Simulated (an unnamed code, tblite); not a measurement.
Removing and adding an electron: Cu(NCMe)(OtBu) (C6H12CuNO). Charge 0, multiplicity 1. Geometry: PBE-D4/def2-SVP. The unnamed code, gas phase; energy differences of separate SCF runs; the oxidised species was run as a doublet alone; the reduced species was run as a doublet alone.

```xyz
21

Cu   -0.3592   -0.5579    0.9955
N    -1.7243   -0.3131    2.1380
C    -2.6208   -0.1408    2.8775
C    -3.7282    0.0748    3.7885
H    -3.3576    0.2365    4.8217
H    -4.4076   -0.8023    3.7924
H    -4.3107    0.9676    3.4820
O     1.0348   -0.8942   -0.0698
C     1.3571   -0.1636   -1.2255
C     1.6168    1.3162   -0.8725
C     2.6384   -0.7914   -1.8108
C     0.2130   -0.2569   -2.2570
H     1.9346    1.9196   -1.7495
H     0.6901    1.7687   -0.4572
H     2.4041    1.3815   -0.0942
H     3.4523   -0.7434   -1.0597
H     2.9756   -0.2787   -2.7353
H     2.4563   -1.8601   -2.0424
H    -0.7075    0.2021   -1.8353
H    -0.0081   -1.3218   -2.4736
H     0.4509    0.2573   -3.2126
```

The xTB rows come from tblite. Correlated methods freeze 17 core orbitals. HOMO above LUMO, or a gap near zero within one spin, warns that the state may not be the lowest or that an electron is smeared out.

```
             level  −HOMO (eV)  vertical IE (eV)  −LUMO (eV)  vertical EA (eV)  HOMO–LUMO gap (eV)  IE − EA (eV)                                   remarks
          GFN2-xTB        8.92             11.79        7.09              3.49                1.82          8.30                                         –
 PBE0-D4/def2-TZVP        5.50              7.16        0.93             -0.89                4.57          8.04              HOMO above zero (-1 doublet)
PBE-QIDH/def2-TZVP           –              7.41           –             -1.16                   –          8.57  test for broken spin undecided (singlet)
```

Question: Estimate the rows for GFN1-xTB, PBE-D4/def2-TZVP.

Answer: 
```json
{"level": "GFN1-xTB", "−HOMO (eV)": "9.86", "vertical IE (eV)": "12.51", "−LUMO (eV)": "7.71", "vertical EA (eV)": "4.39", "HOMO–LUMO gap (eV)": "2.15", "IE − EA (eV)": "8.12", "remarks": "–"}
{"level": "PBE-D4/def2-TZVP", "−HOMO (eV)": "4.31", "vertical IE (eV)": "7.17", "−LUMO (eV)": "1.80", "vertical EA (eV)": "-0.81", "HOMO–LUMO gap (eV)": "2.50", "IE − EA (eV)": "7.97", "remarks": "HOMO above zero (-1 doublet), gap within one spin near zero (-1 doublet)"}
```

Relaxing the reduced species (PBE-D4/def2-SVP) changes its energy by -1.03 eV at PBE-D4/def2-TZVP, so the adiabatic electron affinity to this nearest minimum is 0.22 eV. At PBE0-D4/def2-TZVP it is 0.21 eV. The highest occupied level of the relaxed charge -1 doublet lies above zero (up to 1.42 eV). By energy differences its removal costs 0.22 eV (each at its own geometry, to the charge 0 singlet, at PBE-D4/def2-TZVP); self-interaction error and the lack of diffuse functions both raise the level.     A HOMO above zero means that the electron is unbound at that level or that self-interaction error raises the level; the energy of removing that electron tells which. Raw xTB energy differences between charge states are shifted by several eV; the methods need an empirical correction for them. Sets without diffuse functions give affinities that are too small. A negative affinity means that the extra electron isn't bound; its size then hangs on the basis.

Timing: 16 timed runs behind this (inputs of 21 atoms), wall time on Arm Neoverse V1. Among them: PBE-D4/def2-TZVP single point in the unnamed code (4 runs), 10 to 40 s each on 4 threads; PBE0-D4/def2-TZVP single point in the unnamed code (3 runs), 19 s to 2.8 min each on 4 threads. Each time covers all that its run computed. The hosts were shared, and the unnamed code was a development build.
